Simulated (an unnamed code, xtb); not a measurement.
# Relative energy of two structures of CH2InN

Structure I: `C=[N][In]`, a singlet. Structure II: a singlet given by its coordinates. Both are isolated molecules in the gas phase, relaxed with PBE-D3(BJ)/def2-SVP.

I (Å):

```json
{"atom": "C", "x (Å)": "-2.8157", "y (Å)": "1.6398", "z (Å)": "0.8998"}
{"atom": "In", "x (Å)": "0.3010", "y (Å)": "0.3780", "z (Å)": "0.4641"}
{"atom": "N", "x (Å)": "-1.6587", "y (Å)": "1.1713", "z (Å)": "0.7378"}
{"atom": "H", "x (Å)": "-3.2394", "y (Å)": "1.9142", "z (Å)": "1.9075"}
{"atom": "H", "x (Å)": "-3.5342", "y (Å)": "1.8278", "z (Å)": "0.0520"}
```

II (Å):

```json
{"atom": "C", "x (Å)": "0.8600", "y (Å)": "0.6398", "z (Å)": "-0.3264"}
{"atom": "In", "x (Å)": "0.8519", "y (Å)": "-1.4740", "z (Å)": "-1.3307"}
{"atom": "N", "x (Å)": "-0.3009", "y (Å)": "0.1870", "z (Å)": "0.0211"}
{"atom": "H", "x (Å)": "-0.9258", "y (Å)": "0.7795", "z (Å)": "0.6068"}
{"atom": "H", "x (Å)": "1.1922", "y (Å)": "1.6610", "z (Å)": "-0.0004"}
```

Close contacts (Å): C1–In2 2.34, C1–N3 1.29, In2–N3 2.43, C1–H5 1.12, N3–H4 1.04.

Energies in hartree; the thermal terms are from PBE-D3(BJ)/def2-SVP harmonic frequencies (ideal gas, rigid rotor, one conformer each, 298.15 K, 1 atm) and include the zero-point energy:

|  | I | II |
| --- | --- | --- |
| E, CCSD(T)/def2-TZVPP | −283.373557 | −283.360116 |
| zero-point energy | 0.026248 | 0.027486 |
| H(298 K) − E | 0.031936 | 0.032435 |
| G(298 K) − E | −0.001612 | −0.000148 |

Work out ΔE, ΔE₀, ΔH and ΔG for I → II in kcal/mol (1 Eh = 627.51 kcal/mol) and the equilibrium ratio [II]/[I].

1. ΔE = −283.360116 − (−283.373557) = +0.013441 Eh = +8.43 kcal/mol.
2. ΔE₀ = ΔE + ΔZPE = +0.013441 + (+0.001238) Eh = +9.21 kcal/mol.
3. ΔH = ΔE + (+0.000499) Eh = +8.75 kcal/mol.
4. ΔG = ΔE + (+0.001464) Eh = +9.35 kcal/mol, so ΔS = (ΔH − ΔG)/T = −8.5 J/(mol K).
5. kT = 0.9442 mEh, so K = [II]/[I] = exp(−ΔG/kT) = exp(−15.79) ≈ 1.4 × 10^−7.

Structure I is favoured at this temperature. An error of 1 kcal/mol in ΔG would change K by a factor of 5.4. Mirror images and further conformers aren't counted.

Other levels gave ΔE = +13.3 (GFN2-xTB); +11.6 (HF/STO-3G, GFN2-xTB geometries); +9.8 (r2SCAN-D4/def2-SVP, GFN2-xTB geometries); +10.1 (PBE-D3(BJ)/def2-SVP); +10.2 (HF/def2-TZVPP); +9.2 (MP2/def2-TZVPP) kcal/mol. The correlated steps freeze 6 core orbitals; the filled d shell of In is correlated, in a basis made for valence electrons. Atoms past krypton carry core potentials in the def2 sets, without spin–orbit terms. Programs: unnamed code, xtb 6.7.1.

Wall-clock times with 5 atoms in the input: unnamed code (10 runs), 1.1 to 60 s each. They ran on one thread of Intel Xeon at 2.5 GHz (Skylake/Cascade Lake). The times give a sense of scale. The hosts were shared, and the unnamed code was a development build.
